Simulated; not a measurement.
## A rate constant, worked out

An elementary step of SiNH$_{3}$Cl$_{2}$, closed shell (SiCl₂ + NH₃ → SiNH₃Cl₂ ([NH2][SiH]([Cl])[Cl]); H–N broken or loosened, Si–H, Si–N formed or tightened). The start structure is the complex of the reactants, bound by 0.99 eV, and the electronic barrier above it is 1.976 eV by CCSD(T) at an estimated basis limit (MP2 extrapolated from triple and quadruple zeta, plus CCSD(T) − MP2 in triple zeta). Program: an electronic-structure code. Basis: def2-TZVPP and def2-QZVPP. Cores are frozen in the correlated methods. Extrapolation: Hartree–Fock as exp(−7.88 √X), correlation as X^−2.97. Harmonic wavenumbers at PBE0-D4/def2-TZVP, in cm⁻¹:

Start: 136, 162, 185, 237, 390, 440, 453, 719, 725, 1260, 1630, 1633, 3453, 3577, 3596.

Saddle: 1549i, 138, 172, 257, 264, 498, 527, 626, 717, 734, 1099, 1512, 1855, 3473, 3616.

(1) Work out the transition-state-theory rate constant at 900 K from these numbers alone (harmonic vibrations; rotation, path degeneracy and anharmonicity left out), and the Wigner tunnelling factor. Use 1 cm⁻¹ = 1.2398 × 10⁻⁴ eV and k_B = 8.617 × 10⁻⁵ eV/K.

The T1 diagnostic stays at or below 0.013. The restricted Hartree–Fock reference is unstable towards an unrestricted one at one or more of these structures.

Answers

(1) Zero-point energies, half the sums: start 18596/2 cm⁻¹ = 1.1528 eV; saddle, real modes only, 15488/2 cm⁻¹ = 0.9601 eV.
Barrier with zero-point energy: 1.976 + 0.9601 − 1.1528 = 1.7833 eV.
k_BT = 0.07756 eV, so the barrier is 22.99 k_BT.
Vibrational partition functions from the zero-point level, ln q = −Σ ln(1 − exp(−hν/k_BT)): start 8.805, saddle 7.916.
k = (k_BT/h) exp(ln q‡ − ln q) exp(−E0/k_BT), with log₁₀(k_BT/h in s⁻¹) = 13.27: log₁₀ k = 13.27 + (-0.889 − 22.99)/2.3026 = 2.90, so k ≈ 8 × 10^(2) s⁻¹.
Wigner factor: 1 + (hν‡/k_BT)²/24 = 1 + (2.48)²/24 = 1.26. A change of 1 kcal/mol (0.043 eV) in the barrier would change k by a factor of 1.7 at this temperature.

Losses and insertions of silylenes and their heavier kin drive the gas-phase chemistry of silicon and germanium vapour deposition.

Labels in which every atom is bracketed show which atoms are joined, not bond orders.

For scale, one of the runs: CCSD(T)/def2-TZVPP, 199 basis functions, launched by `dft run in.yaml --threads 4 --pin off --events-out ev --progress --plain --max-ram 9574MiB`. Time: 43 s of wall clock on 4 CPU threads of an Arm Neoverse V1; the host was shared. Peak host memory: 2.2 GiB.
